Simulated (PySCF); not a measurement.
Isomers of C6H12AsP, mass 189.989 u with the commonest isotopes. Level of theory: PBE0-D3(BJ)/def2-SVP geometry optimisation, gas phase in PySCF. One conformer each, none proved a minimum here; rigid rotors.

Question: Order these by dipole moment, largest first.
A. `[CH3:1][As:2]([CH3:3])[P:4]1[CH2:5][CH:6]=[CH:7][CH2:8]1` with C1–As2–P4–C5 84°, As2–P4–C5–C6 85°, P4–C5–C6–C7 9°, C6–C7–C8–P4 -9°, As2–P4–C8–C7 -85°
B. `[CH:1]#[C:2][CH2:3][P:4]([CH3:5])[As:6]([CH3:7])[CH3:8]` with C2–C3–P4–C5 68°, C3–P4–As6–C7 180°
C. `[CH3:1][As:2]([CH3:3])[P:4]1[CH:5]=[CH:6][CH2:7][CH2:8]1` with C1–As2–P4–C5 -73°, As2–P4–C5–C6 -89°, C5–C6–C7–C8 -19°, C6–C7–C8–P4 25°, As2–P4–C8–C7 77°

Answer: B (0.92 D), C (0.65 D), A (0.20 D).

Question: Order these by out-of-plane moment Σ m c² = (Ia + Ib − Ic)/2, smallest first.
A. `[CH3:1][As:2]([CH3:3])[P:4]1[CH:5]=[CH:6][CH2:7][CH2:8]1` with C1–As2–P4–C5 -73°, As2–P4–C5–C6 -89°, C5–C6–C7–C8 -19°, C6–C7–C8–P4 25°, As2–P4–C8–C7 77°
B. `[CH:1]#[C:2][CH2:3][P:4]([CH3:5])[As:6]([CH3:7])[CH3:8]` with C2–C3–P4–C5 68°, C3–P4–As6–C7 180°
C. `[CH3:1][As:2]([CH3:3])[P:4]1[CH2:5][CH:6]=[CH:7][CH2:8]1` with C1–As2–P4–C5 84°, As2–P4–C5–C6 85°, P4–C5–C6–C7 9°, C6–C7–C8–P4 -9°, As2–P4–C8–C7 -85°

Answer: B (49.38 u·Å²), C (83.97 u·Å²), A (85.32 u·Å²).

```tsv
SMILES	point group	Ia (u·Å²)	Ib (u·Å²)	Ic (u·Å²)	κ	μa (D)	μb (D)	μc (D)
C#CCP(C)[As](C)C	C1	203.85	773.34	878.43	-0.92	0.88	0.22	0.15
C[As](C)P1C=CCC1	C1	227.89	585.27	642.52	-0.89	0.28	0.00	0.59
C[As](C)P1CC=CC1	–	229.78	576.51	638.35	-0.88	0.08	0.02	0.19
```

Cost: 3 timed runs behind this (PBE0-D3(BJ)/def2-SVP geometry optimisation; inputs of 20 atoms) needed 2.2 to 2.4 min of wall time each, on one thread of various Arm Neoverse and Intel Xeon processors. The hosts were shared, so the times are rough.
